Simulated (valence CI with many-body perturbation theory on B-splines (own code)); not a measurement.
# E1 line list for Hs LXXV

Computed by valence CI with perturbative core correlation (CI+MBPT): six valence electrons over a frozen Dirac-Fock core [Ar] 3d10, radial functions for each j: 9 s, 9 p, 8 d, 6 f, 3 g, 1 h, with the one-electron correlation potential Σ1 (screened to all orders), the two-electron term Σ2, the three-electron term Σ3, Breit, model QED; selected single and double excitations, second order for the rest, scaled by the run's own slope (own B-spline code, finite nucleus).

No measured spectrum was set against this ion. As an estimate, large intervals hold to a few tenths of a per cent, small ones and those within an open d or f shell to about a per cent. Among the levels kept, up to 690 cm⁻¹ of a level comes from second order outside the variational space, and about a tenth of that is noise between levels of different J, which matters for small intervals.

Lines 101 to 150 of 167 in falling wavelength, among levels below 8653.7 × 10³ cm⁻¹, chosen from the strongest by gf and those to the six lowest levels. Wavelengths and rates use the calculated energies. Electric multipoles are in the length gauge with retardation, E1 and E2 with the static RPA response of the core. Weak lines are less certain than strong ones. Lines between different terms over intervals too small for the method are left out, as are lines whose strength nearly cancels. The highest levels of a list are the least certain.

Levels are named by their leading jj configuration (3d3/2^4 stands for four electrons in 3d with j = 3/2), which in mixed levels can hold well under half, so a name can repeat and another be missing. Letters in brackets count levels of one name in rising energy.

```
λ vac (nm)                               Upper                           Lower   A (s⁻¹)  S (a.u.)
     2.888      (4s^2 4p1/2^2 4d3/2 4d5/2) J=3  (4s^2 4p1/2^2 4p3/2 4d3/2) J=3  4.12e+11  3.43e-02
     2.879          (4s^2 4p1/2^2 4d5/2^2) J=4  (4s^2 4p1/2^2 4p3/2 4d5/2) J=3  3.05e+12  3.24e-01
     2.869      (4s^2 4p1/2^2 4d3/2 4d5/2) J=4  (4s^2 4p1/2^2 4p3/2 4d3/2) J=3  3.88e+11  4.07e-02
     2.857      (4s^2 4p1/2^2 4p3/2 4d5/2) J=2      (4s^2 4p1/2^2 4p3/2^2) J=2  1.13e+12  6.51e-02
     2.853          (4s^2 4p1/2^2 4d5/2^2) J=2  (4s^2 4p1/2^2 4p3/2 4d5/2) J=3  4.28e+11  2.45e-02
     2.841      (4s^2 4p1/2^2 4d3/2 4d5/2) J=2  (4s^2 4p1/2^2 4p3/2 4d3/2) J=3  3.02e+10  1.71e-03
     2.841      (4s^2 4p1/2^2 4d3/2 4d5/2) J=3  (4s^2 4p1/2^2 4p3/2 4d3/2) J=2  6.67e+11  5.28e-02
     2.839      (4s^2 4p1/2^2 4d3/2 4d5/2) J=2  (4s^2 4p1/2^2 4p3/2 4d3/2) J=1  5.67e+11  3.20e-02
     2.806      (4s^2 4p1/2^2 4d3/2 4d5/2) J=1  (4s^2 4p1/2^2 4p3/2 4d3/2) J=1  8.25e+11  2.70e-02
     2.804          (4s^2 4p1/2^2 4d5/2^2) J=0  (4s^2 4p1/2^2 4p3/2 4d5/2) J=1  3.64e+12  3.96e-02
     2.803      (4s^2 4p1/2^2 4p3/2 4d5/2) J=1      (4s^2 4p1/2^2 4p3/2^2) J=0  1.77e+12  5.78e-02
     2.797      (4s^2 4p1/2 4p3/2^2 4d3/2) J=1      (4s^2 4p1/2^2 4d3/2^2) J=0  4.36e+09  1.41e-04
     2.795      (4s^2 4p1/2^2 4d3/2 4d5/2) J=1  (4s^2 4p1/2^2 4p3/2 4d3/2) J=0  8.76e+11  2.83e-02
     2.795      (4s^2 4p1/2^2 4d3/2 4d5/2) J=2  (4s^2 4p1/2^2 4p3/2 4d3/2) J=2  8.66e+11  4.66e-02
     2.762      (4s^2 4p1/2^2 4d3/2 4d5/2) J=1  (4s^2 4p1/2^2 4p3/2 4d3/2) J=2  1.05e+11  3.27e-03
     2.752      (4s^2 4p1/2^2 4p3/2 4d5/2) J=3      (4s^2 4p1/2^2 4p3/2^2) J=2  3.13e+12  2.25e-01
     2.748          (4s^2 4p1/2^2 4d5/2^2) J=2  (4s^2 4p1/2^2 4p3/2 4d5/2) J=2  2.09e+12  1.07e-01
     2.720          (4s^2 4p1/2^2 4d5/2^2) J=4  (4s^2 4p1/2^2 4p3/2 4d5/2) J=4  7.97e+11  7.12e-02
     2.720      (4s^2 4p1/2^2 4d3/2 4f5/2) J=2      (4s^2 4p1/2^2 4d3/2^2) J=2  5.66e+11  2.81e-02
     2.715      (4s^2 4p1/2^2 4p3/2 4f5/2) J=3  (4s^2 4p1/2^2 4p3/2 4d3/2) J=3  8.68e+10  6.00e-03
     2.710      (4s^2 4p1/2^2 4p3/2 4d5/2) J=1      (4s^2 4p1/2^2 4p3/2^2) J=2  2.03e+11  5.97e-03
     2.704      (4s^2 4p1/2^2 4p3/2 4f5/2) J=2  (4s^2 4p1/2^2 4p3/2 4d3/2) J=3  5.03e+10  2.46e-03
     2.702      (4s^2 4p1/2^2 4p3/2 4f5/2) J=2  (4s^2 4p1/2^2 4p3/2 4d3/2) J=1  1.12e+12  5.44e-02
     2.690  (4s^2 4p1/2 4p3/2^2 4d3/2) J=2 [a]      (4s^2 4p1/2^2 4d3/2^2) J=2  3.02e+11  1.45e-02
     2.683      (4s^2 4p1/2^2 4p3/2 4f5/2) J=1  (4s^2 4p1/2^2 4p3/2 4d3/2) J=1  3.28e+11  9.39e-03
     2.676      (4s^2 4p1/2^2 4d3/2 4f5/2) J=1      (4s^2 4p1/2^2 4d3/2^2) J=0  1.31e+12  3.71e-02
     2.674  (4s^2 4p1/2 4p3/2^2 4d3/2) J=3 [a]      (4s^2 4p1/2^2 4d3/2^2) J=2  5.69e+11  3.76e-02
     2.674      (4s^2 4p1/2^2 4p3/2 4f5/2) J=1  (4s^2 4p1/2^2 4p3/2 4d3/2) J=0  3.87e+11  1.10e-02
     2.673      (4s^2 4p1/2^2 4p3/2 4f5/2) J=3  (4s^2 4p1/2^2 4p3/2 4d3/2) J=2  1.95e+12  1.28e-01
     2.662      (4s^2 4p1/2^2 4p3/2 4f5/2) J=2  (4s^2 4p1/2^2 4p3/2 4d3/2) J=2  1.27e+11  5.92e-03
     2.643      (4s^2 4p1/2^2 4p3/2 4f5/2) J=1  (4s^2 4p1/2^2 4p3/2 4d3/2) J=2  4.25e+10  1.16e-03
     2.643            (4s^2 4p1/2 4p3/2^3) J=1  (4s^2 4p1/2^2 4p3/2 4d3/2) J=1  2.89e+11  7.90e-03
     2.634            (4s^2 4p1/2 4p3/2^3) J=1  (4s^2 4p1/2^2 4p3/2 4d3/2) J=0  3.33e+11  9.01e-03
     2.627      (4s^2 4p1/2^2 4d3/2 4f5/2) J=3      (4s^2 4p1/2^2 4d3/2^2) J=2  1.73e+12  1.08e-01
     2.626      (4s^2 4p1/2^2 4p3/2 4f5/2) J=4  (4s^2 4p1/2^2 4p3/2 4d3/2) J=3  3.10e+12  2.49e-01
     2.604            (4s^2 4p1/2 4p3/2^3) J=1  (4s^2 4p1/2^2 4p3/2 4d3/2) J=2  3.58e+10  9.35e-04
     2.604            (4s^2 4p1/2 4p3/2^3) J=2  (4s^2 4p1/2^2 4p3/2 4d3/2) J=3  1.30e+10  5.65e-04
     2.602            (4s^2 4p1/2 4p3/2^3) J=2  (4s^2 4p1/2^2 4p3/2 4d3/2) J=1  3.06e+11  1.33e-02
     2.585      (4s^2 4p1/2^2 4d3/2 4f5/2) J=1      (4s^2 4p1/2^2 4d3/2^2) J=2  1.71e+11  4.38e-03
     2.565            (4s^2 4p1/2 4p3/2^3) J=2  (4s^2 4p1/2^2 4p3/2 4d3/2) J=2  8.31e+10  3.46e-03
     2.498  (4s^2 4p1/2 4p3/2^2 4d3/2) J=3 [b]      (4s^2 4p1/2^2 4d3/2^2) J=2  7.98e+10  4.30e-03
     2.483  (4s^2 4p1/2 4p3/2^2 4d3/2) J=2 [c]      (4s^2 4p1/2^2 4d3/2^2) J=2  1.75e+10  6.62e-04
     2.449      (4s^2 4p1/2^2 4p3/2 4f7/2) J=3  (4s^2 4p1/2^2 4p3/2 4d3/2) J=3  3.45e+09  1.75e-04
     2.441      (4s^2 4p1/2^2 4p3/2 4f7/2) J=4  (4s^2 4p1/2^2 4p3/2 4d3/2) J=3  2.15e+11  1.39e-02
     2.415      (4s^2 4p1/2^2 4p3/2 4f7/2) J=3  (4s^2 4p1/2^2 4p3/2 4d3/2) J=2  9.14e+09  4.45e-04
     2.387      (4s^2 4p1/2^2 4p3/2 4f7/2) J=2  (4s^2 4p1/2^2 4p3/2 4d3/2) J=3  4.40e+09  1.48e-04
     2.386      (4s^2 4p1/2^2 4p3/2 4f7/2) J=2  (4s^2 4p1/2^2 4p3/2 4d3/2) J=1  7.60e+09  2.55e-04
     2.354      (4s^2 4p1/2^2 4p3/2 4f7/2) J=2  (4s^2 4p1/2^2 4p3/2 4d3/2) J=2  2.33e+09  7.50e-05
     2.096          (4s^2 4p1/2^2 4d5/2^2) J=4  (4s^2 4p1/2^2 4p3/2 4d3/2) J=3  1.80e+09  7.36e-05
     2.082          (4s^2 4p1/2^2 4d5/2^2) J=2  (4s^2 4p1/2^2 4p3/2 4d3/2) J=3  2.07e+09  4.61e-05
```

Time and hardware: the run behind this needed 12 min (wall time) on one thread of Intel Xeon at 2.3 GHz. The host was shared with other jobs.
